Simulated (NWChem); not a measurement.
System meant: GaH$_{2}$SCl$_{2}$F; SMILES of its parts S.[Ga]([Cl])([F])[Cl]

Here is an NWChem input.

```
start job
memory heap 200 mb stack 900 mb global 1100 mb
geometry units angstroms noautoz
  Ga    -0.102755     0.214554     0.268988
  F     -0.292142    -0.276122     1.970836
  Cl    -1.779061     1.200835    -0.655619
  Cl     1.928206     0.673277    -0.332274
  S     -0.227028    -2.242634    -0.464328
  H      1.137327    -2.291362    -0.486625
  H     -0.272935    -2.486773     0.879979
end
basis spherical
  * library def2-svp
end
dft
  xc pbe0
  iterations 4
  mulliken
end
task dft energy
```

End of the output:

```
    Atom       Charge   Shell Charges
 -----------   ------   -------------------------------------------------------
    1 Ga  31    31.26   2.00  2.00  1.93  0.66  0.27  5.99  5.83  1.02  0.76  7.82  2.03  0.94
    2 F    9     9.24   1.98  1.02  0.78  3.20  2.27  0.00
    3 Cl  17    16.96   2.00  1.96  1.03  0.77  5.82  2.23  3.14  0.01
    4 Cl  17    16.99   2.00  1.96  1.03  0.77  5.82  2.24  3.16  0.01
    5 S   16    15.65   2.00  1.95  0.97  0.63  5.81  1.86  2.36  0.06
    6 H    1     0.96   0.59  0.29  0.08
    7 H    1     0.95   0.59  0.28  0.08

 center of mass
 --------------
 x =   0.05058829 y =   0.06211468 z =   0.02827656

 moments of inertia (a.u.)
 ------------------
        1301.859136507129          -0.000000000000           0.000000000000
          -0.000000000000        1190.348697689269           0.000000000000
           0.000000000000           0.000000000000        1747.473975811592

     Multipole analysis of the density
     ---------------------------------

     L   x y z        total         alpha         beta         nuclear
     -   - - -        -----         -----         ----         -------
     0   0 0 0     -0.000000    -46.000000    -46.000000     92.000000

     1   1 0 0     -1.035215     -0.517608     -0.517608     -0.000000
     1   0 1 0     -1.310080     -0.655040     -0.655040     -0.000000
     1   0 0 1     -0.492978     -0.246489     -0.246489     -0.000000

     2   2 0 0    -43.664091   -226.899054   -226.899054    410.134017
     2   1 1 0      4.012546     -4.333040     -4.333040     12.678625
     2   1 0 1      0.444160     -0.047001     -0.047001      0.538162
     2   0 2 0    -41.746674   -255.676797   -255.676797    469.606919
     2   0 1 1      1.254814     -0.533737     -0.533737      2.322287
     2   0 0 2    -47.521646   -113.654047   -113.654047    179.786448

 ------------------------------------------------------------------------
 dft energy failed                                                                                  0
 ------------------------------------------------------------------------
 ------------------------------------------------------------------------
  current input line :
    20: task dft energy
 ------------------------------------------------------------------------
 ------------------------------------------------------------------------
 This type of error is most commonly associated with calculations not reaching convergence criteria
 ------------------------------------------------------------------------
 For more information see the NWChem manual at https://nwchemgit.github.io

0:dft energy failed:Received an Error in Communication
```

Q: Find the fault in this run and fix the input.

A: Convergence was not reached. Cause: the SCF was allowed too few iterations. This input runs:
```
start job
memory heap 200 mb stack 900 mb global 1100 mb
geometry units angstroms noautoz
  Ga    -0.102755     0.214554     0.268988
  F     -0.292142    -0.276122     1.970836
  Cl    -1.779061     1.200835    -0.655619
  Cl     1.928206     0.673277    -0.332274
  S     -0.227028    -2.242634    -0.464328
  H      1.137327    -2.291362    -0.486625
  H     -0.272935    -2.486773     0.879979
end
basis spherical
  * library def2-svp
end
dft
  xc pbe0
  iterations 150
  mulliken
end
task dft energy
```
It converges to -3343.13470 Ha (PBE0/def2-SVP).
